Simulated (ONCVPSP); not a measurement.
How hard is this nobelium (No) ONCV potential?

nobelium (No), optimised norm-conserving Vanderbilt (ONCV), made with ONCVPSP 4.0.1 (PBE, scalar-relativistic). Core [Rn], reference 5f14 6d1 7s1. Waves: 7s: rc 3.20 bohr, ncon 4, nbas 7, qcut 2 1/bohr, 2 projectors, debl 2.3 Ha; p scattering state at 0.37 Ha: rc 2.70 bohr, ncon 3, nbas 7, qcut 2.8 1/bohr, 2 projectors, debl 1.1 Ha; 6d: rc 3.00 bohr, ncon 3, nbas 7, qcut 3.6 1/bohr, 2 projectors, debl 0.5 Ha; 5f: rc 1.25 bohr, ncon 4, nbas 8, qcut 11.2 1/bohr, 2 projectors, debl 0.9 Ha. Local part: polynomial inside 1.25 bohr (lpopt 5, dvloc0 0 Ha). Core correction: Teter function, fcfact 2.75, rcfact 1.2.

Question: For each optimised wave give the share of its norm inside rc, the residual kinetic energy above qcut (Ha) and the cutoffs (Ha) for errors of 10, 1, 0.1 and 0.01 mHa per electron.

Answer:

```json
{"wave": "7s", "norm inside rc": "0.395", "residual KE": "2.0e-03", "10 mHa": "1.3", "1 mHa": "3.0", "0.1 mHa": "10.0", "0.01 mHa": "12.0"}
{"wave": "s projector 2", "norm inside rc": "0.172", "residual KE": "3.1e-01", "10 mHa": "10.5", "1 mHa": "15.3", "0.1 mHa": "17.4", "0.01 mHa": "21.9"}
{"wave": "p projector 1", "norm inside rc": "0.094", "residual KE": "1.9e-03", "10 mHa": "1.4", "1 mHa": "8.9", "0.1 mHa": "29.2", "0.01 mHa": "64.1"}
{"wave": "p projector 2", "norm inside rc": "0.286", "residual KE": "3.4e-02", "10 mHa": "4.6", "1 mHa": "21.6", "0.1 mHa": "41.4", "0.01 mHa": "91.4"}
{"wave": "6d", "norm inside rc": "0.327", "residual KE": "5.1e-05", "10 mHa": "3.5", "1 mHa": "4.9", "0.1 mHa": "6.1", "0.01 mHa": "18.1"}
{"wave": "d projector 2", "norm inside rc": "0.271", "residual KE": "2.8e-04", "10 mHa": "4.5", "1 mHa": "5.8", "0.1 mHa": "7.8", "0.01 mHa": "15.3"}
{"wave": "5f", "norm inside rc": "0.735", "residual KE": "7.3e-04", "10 mHa": "52.9", "1 mHa": "61.8", "0.1 mHa": "155.8", "0.01 mHa": "188.8"}
{"wave": "f projector 2", "norm inside rc": "0.035", "residual KE": "6.6e-05", "10 mHa": "41.9", "1 mHa": "52.9", "0.1 mHa": "61.4", "0.01 mHa": "88.8"}
```

The occupied waves need 62 Ha and 156 Ha for 1 and 0.1 mHa. Note: ghosts flagged at negative energy: s at -169.9 eV, p at -15.9 eV; GHOST(+) flagged for s at 43.2 eV, d at 73.1 eV, p at 99.6 eV. A true bound ghost makes a file unfit for plane-wave use. 2 of 4 tests not solved or not reliable.

Run time: the ONCVPSP run behind this needed 6.4 s on one thread (processor not recorded).
